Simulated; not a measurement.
Relaxation of TiF2Cl2 (start shape: square planar, trans Cl/F, Cl/F). Method: B3LYP (VWN5)/def2-TZVP, restricted.

Input:
```yaml
crystal:
  periodic: [false, false, false]
  atoms:
    - { symbol: Ti, position_ang: [-0.0933, -0.0933, 0.0] }
    - { symbol: Cl, position_ang: [2.6238, -0.0933, 0.0] }
    - { symbol: Cl, position_ang: [-0.0933, 2.6238, 0.0] }
    - { symbol: F, position_ang: [-2.3438, -0.0933, 0.0] }
    - { symbol: F, position_ang: [-0.0933, -2.3438, 0.0] }
basis:
  gaussian: { orbitals: def2-TZVP }
hamiltonian:
  xc: b3lyp5
magnetization:
  spin_polarized: false
relax:
  f_tol: 0.004
  max_steps: 150
  escape_saddle: false
```

Output:

```
[...]
integrals: 0.11 GiB planned
1301 factors; their error is unknown
mean field: 0.94 GiB planned
mean field evaluation 1: about -53571.8614 eV, gradient 8.3e1 eV
mean field evaluation 2: about -52531.4432 eV, gradient 6.8e2 eV
mean field evaluation 4: about -52843.2665 eV, gradient 5.6e2 eV
mean field evaluation 8: about -53590.9392 eV, gradient 1.2e-1 eV
mean field -53591.11857120 eV, -1969.4372821269 hartree, gradient 9.6e-6 eV, S^2 0.000000; 0 other end points of the search recorded, 0 dependent functions left out
the calculation of the forces begins
reference -53591.11886575 eV, -1969.4372929514 hartree; 37, 37 occupied and 144, 144 virtual orbitals, 1301 factors
relax step   1: F+E_penalty+E_count = -53591.11857120 eV  Δ(F+E_penalty+E_count) = +0.000e0 eV  max|allowed force component| = 4.539e0 eV/Å  Δτ_max = 0.0000 Å  (68 SCF iters, accepted)
these checks for a lower state are left out or cut short: starts, cluster_reference, orbital_swaps, neighbouring_geometries, increment
integrals: 0.12 GiB planned
1301 factors; their error is unknown
mean field: 0.97 GiB planned
mean field evaluation 16: about -53593.5755 eV, gradient 9.4e0 eV
mean field -53593.96528856 eV, -1969.5418970601 hartree, gradient 2.2e-5 eV, S^2 0.000000; 0 other end points of the search recorded, 0 dependent functions left out
the calculation of the forces begins
reference -53593.96557676 eV, -1969.5419076514 hartree; 37, 37 occupied and 144, 144 virtual orbitals, 1301 factors
relax step   2: F+E_penalty+E_count = -53593.96528856 eV  Δ(F+E_penalty+E_count) = -2.847e0 eV  max|allowed force component| = 4.110e0 eV/Å  Δτ_max = 0.1976 Å  (47 SCF iters, accepted)
these checks for a lower state are left out or cut short: starts, cluster_reference, orbital_swaps, neighbouring_geometries, increment
integrals: 0.12 GiB planned
1301 factors; their error is unknown
mean field: 1.01 GiB planned
mean field evaluation 32: about -53595.8581 eV, gradient 1.3e-5 eV
mean field -53595.85808203 eV, -1969.6114559372 hartree, gradient 1.3e-5 eV, S^2 0.000000; 0 other end points of the search recorded, 0 dependent functions left out
the calculation of the forces begins
reference -53595.85835977 eV, -1969.6114661438 hartree; 37, 37 occupied and 144, 144 virtual orbitals, 1301 factors
relax step   3: F+E_penalty+E_count = -53595.85808203 eV  Δ(F+E_penalty+E_count) = -1.893e0 eV  max|allowed force component| = 2.091e0 eV/Å  Δτ_max = 0.1950 Å  (46 SCF iters, accepted)
these checks for a lower state are left out or cut short: starts, cluster_reference, orbital_swaps, neighbouring_geometries, increment
integrals: 0.12 GiB planned
1301 factors; their error is unknown
mean field: 1.03 GiB planned
mean field -53596.38968045 eV, -1969.6309918188 hartree, gradient 1.8e-5 eV, S^2 0.000000; 0 other end points of the search recorded, 0 dependent functions left out
the calculation of the forces begins
reference -53596.38994936 eV, -1969.6310017012 hartree; 37, 37 occupied and 144, 144 virtual orbitals, 1301 factors
relax step   4: F+E_penalty+E_count = -53596.38968045 eV  Δ(F+E_penalty+E_count) = -5.316e-1 eV  max|allowed force component| = 8.707e-1 eV/Å  Δτ_max = 0.1949 Å  (42 SCF iters, accepted)
these checks for a lower state are left out or cut short: starts, cluster_reference, orbital_swaps, neighbouring_geometries, increment
integrals: 0.12 GiB planned
1301 factors; their error is unknown
mean field: 1.03 GiB planned
mean field -53596.43562508 eV, -1969.6326802527 hartree, gradient 2.2e-5 eV, S^2 0.000000; 0 other end points of the search recorded, 0 dependent functions left out
the calculation of the forces begins
reference -53596.43589635 eV, -1969.6326902217 hartree; 37, 37 occupied and 144, 144 virtual orbitals, 1301 factors
relax step   5: F+E_penalty+E_count = -53596.43562508 eV  Δ(F+E_penalty+E_count) = -4.594e-2 eV  max|allowed force component| = 5.903e-2 eV/Å  Δτ_max = 0.0505 Å  (37 SCF iters, accepted)
these checks for a lower state are left out or cut short: starts, cluster_reference, orbital_swaps, neighbouring_geometries, increment
integrals: 0.12 GiB planned
1301 factors; their error is unknown
mean field: 1.03 GiB planned
mean field -53596.43588047 eV, -1969.6326896383 hartree, gradient 1.7e-5 eV, S^2 0.000000; 0 other end points of the search recorded, 0 dependent functions left out
the calculation of the forces begins
reference -53596.43615157 eV, -1969.6326996010 hartree; 37, 37 occupied and 144, 144 virtual orbitals, 1301 factors
relax step   6: F+E_penalty+E_count = -53596.43588047 eV  Δ(F+E_penalty+E_count) = -2.554e-4 eV  max|allowed force component| = 1.183e-2 eV/Å  Δτ_max = 0.0050 Å  (39 SCF iters, accepted)
these checks for a lower state are left out or cut short: starts, cluster_reference, orbital_swaps, neighbouring_geometries, increment
integrals: 0.12 GiB planned
1301 factors; their error is unknown
mean field: 1.03 GiB planned
mean field evaluation 64: about -53596.4359 eV, gradient 9.8e-6 eV
mean field -53596.43592114 eV, -1969.6326911328 hartree, gradient 9.8e-6 eV, S^2 0.000000; 0 other end points of the search recorded, 0 dependent functions left out
the calculation of the forces begins
reference -53596.43619223 eV, -1969.6327010952 hartree; 37, 37 occupied and 144, 144 virtual orbitals, 1301 factors
relax step   7: F+E_penalty+E_count = -53596.43592114 eV  Δ(F+E_penalty+E_count) = -4.067e-5 eV  max|allowed force component| = 3.020e-3 eV/Å  Δτ_max = 0.0025 Å  (31 SCF iters, accepted)
integrals: 0.12 GiB planned
1301 factors; their error is unknown
mean field: 1.03 GiB planned
mean field -53596.43592114 eV, -1969.6326911328 hartree, gradient 1.1e-5 eV, S^2 0.000000; 1 other end points of the search recorded, 0 dependent functions left out
the calculation of the forces begins
reference -53596.43619223 eV, -1969.6327010952 hartree; 37, 37 occupied and 144, 144 virtual orbitals, 1301 factors
Total energy: -53596.43619223 eV, -1969.6327010952 hartree
Atom 0 at    -0.083065    -0.083065    -0.000000 Å, force     0.003020     0.003020     0.000000 eV/Å
Atom 1 at     2.166584    -0.119593     0.000000 Å, force     0.002192     0.000038    -0.000000 eV/Å
Atom 2 at    -0.119593     2.166584    -0.000000 Å, force     0.000038     0.002192    -0.000000 eV/Å
Atom 3 at    -1.864384    -0.099442     0.000000 Å, force    -0.002524    -0.002725    -0.000000 eV/Å
Atom 4 at    -0.099442    -1.864384    -0.000000 Å, force    -0.002725    -0.002524    -0.000000 eV/Å
Dipole moment:     0.005306     0.005306    -0.000000 e Å
```

Vibrations at the relaxed geometry, end of the output:

```
the calculation of the forces begins
reference -53596.43619275 eV, -1969.6327011143 hartree; 37, 37 occupied and 144, 144 virtual orbitals, 1301 factors
WARN: phonons: modes at or below zero, which the zero-point energy, F, S and C_V leave out: 1, the lowest at -167.64 cm⁻¹ …
Total energy: -53596.43619223 eV, -1969.6327010952 hartree
Atom 0 at    -0.083065    -0.083065     0.000000 Å, force     0.003022     0.003022     0.000000 eV/Å
Atom 1 at     2.166584    -0.119593     0.000000 Å, force     0.002192     0.000037    -0.000000 eV/Å
Atom 2 at    -0.119593     2.166584     0.000000 Å, force     0.000037     0.002192    -0.000000 eV/Å
Atom 3 at    -1.864384    -0.099442     0.000000 Å, force    -0.002525    -0.002725    -0.000000 eV/Å
Atom 4 at    -0.099442    -1.864384     0.000000 Å, force    -0.002725    -0.002525    -0.000000 eV/Å
Dipole moment:     0.005306     0.005306     0.000000 e Å
Vibrations: -167.64 91.97 173.72 204.70 294.64 364.08 412.48 690.72 718.50 cm⁻¹, zero-point energy 0.182926 eV
```

Outcome: the intended bonds are there, in a shape that is square planar, trans Cl/F, Cl/F; first-order saddle, 168i cm⁻¹. The symmetry of the start probably held the run here. Following the imaginary mode down leads 233.7 kJ/mol lower, to a minimum (same bonds, tetrahedral; C2v). Bonds are judged by distance (1.2 times the sum of covalent radii, 1.32 for bridging hydrogen, 1.5 where pieces are held stiffly; atoms across a flat four-ring of two O, N, S or halogen bridges, and doubly bridged s-block atoms, are not joined).
